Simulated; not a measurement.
Reactions of `C[SiH](Cl)C#CO`.

Calculated with an electronic-structure code (gas phase, PBE0-D4/def2-TZVP geometries, no zero-point term in ΔE). CCSD(T)/CBS is the MP2 limit (def2-TZVPP, def2-QZVPP) plus CCSD(T) − MP2 in def2-TZVPP, frozen cores. This one scheme is used for every species. def2 core potentials past Kr. For Ge, I outer-core shells are correlated without core-valence functions, which leaves a few kJ/mol of doubt a bond. Scalar relativity is left out up to krypton. One conformer a species, not always the lowest.

(1) Order these by ΔE at CCSD(T)/CBS, lowest first. (An estimate is asked.)
A. `C[SiH](Cl)C#CO` → `C#CO` + `C[Si]Cl`
B. `C[SiH](Cl)C#CO` + `CN(C)N` → `C[SiH](N)Cl` + `CN(C)C#CO`
C. `C[SiH](Cl)C#CO` → `C=C1C[Si]1(O)Cl`
D. `C[SiH](Cl)C#CO` + `[SiH3]Cl` → `C[SiH](Cl)Cl` + `OC#C[SiH3]`
E. `C[SiH](Cl)C#CO` + HI → `C[SiH](Cl)I` + `C#CO`
F. `C[SiH](Cl)C#CO` + `C[N](C)[GeH3]` → `C[SiH](Cl)[GeH3]` + `CN(C)C#CO`
G. `C[SiH](Cl)C#CO` + `[SiH3]CI` → `C[SiH](Cl)I` + `OC#CC[SiH3]`
H. `C[SiH](Cl)C#CO` + `F[SiH](F)Cl` → `C[SiH](Cl)C#C[Si](F)(F)Cl` + H₂O

Largest T1 diagnostic: 0.013, for `OC#C[SiH3]`.

Results:

(1) H (-129.0 kJ/mol), B (-102.8 kJ/mol), C (-85.1 kJ/mol), G (-51.8 kJ/mol), E (-40.1 kJ/mol), D (-3.4 kJ/mol), F (+92.2 kJ/mol), A (+243.6 kJ/mol).

Wall-clock times of runs on species here: PBE0-D4/def2-TZVP vibrational analysis (15 runs), 0.8 s to 3.4 min each. They ran on 2 to 4 threads of various AMD EPYC, Arm Neoverse and Intel Xeon processors (where recorded), plus one NVIDIA H100 GPU for 2 of the runs. Some shared hosts and GPUs; development build.
